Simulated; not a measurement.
Reactions of C₂H₃ClO₂ (`OC(O)=CCl`).

Gas-phase electronic energies from the program, PBE0-D4/def2-TZVP geometries. CCSD(T)/CBS is the MP2 limit (def2-TZVPP, def2-QZVPP) plus CCSD(T) − MP2 in def2-TZVPP, frozen cores. This one scheme is used for every species, atoms too. Double bonds are as drawn, so ΔE can hold a change between cis and trans. Open shells (•) are unrestricted, without spin–orbit coupling. Spin–orbit coupling would lower the free atoms: a little for C, Cl, O. One conformer a species, not always the lowest.

Task: Order these by ΔE at CCSD(T)/CBS, lowest first. (Best estimate.)
A. `OC(O)=CCl` → 2 C• + Cl• + 3 H• + 2 O•
B. `OC(O)=CCl` + CH₃OH → `COC=C(O)O` + HCl
C. `OC(O)=CCl` + H₂ → `O/C=C\Cl` + H₂O
D. `OC(O)=CCl` + CH₄ → `CC=C(O)O` + HCl
E. `OC(O)=CCl` + SiH₄ → `O/C([SiH3])=C\Cl` + H₂O
F. `OC(O)=CCl` + CH₄ → `C/C(O)=C/Cl` + H₂O

Result: C (-74.9 kJ/mol), E (-54.7 kJ/mol), F (-31.2 kJ/mol), D (-13.8 kJ/mol), B (+10.7 kJ/mol), A (+3154.6 kJ/mol).

Largest T1 diagnostic: 0.013, for `O/C([SiH3])=C\Cl`.

Wall times of runs on species here: CCSD(T)/def2-TZVPP single point (12 runs), 0.1 s to 4.4 min each. They ran on 2 to 4 threads of various AMD EPYC, Arm Neoverse and Intel Xeon processors (where recorded). Some shared hosts; development build.
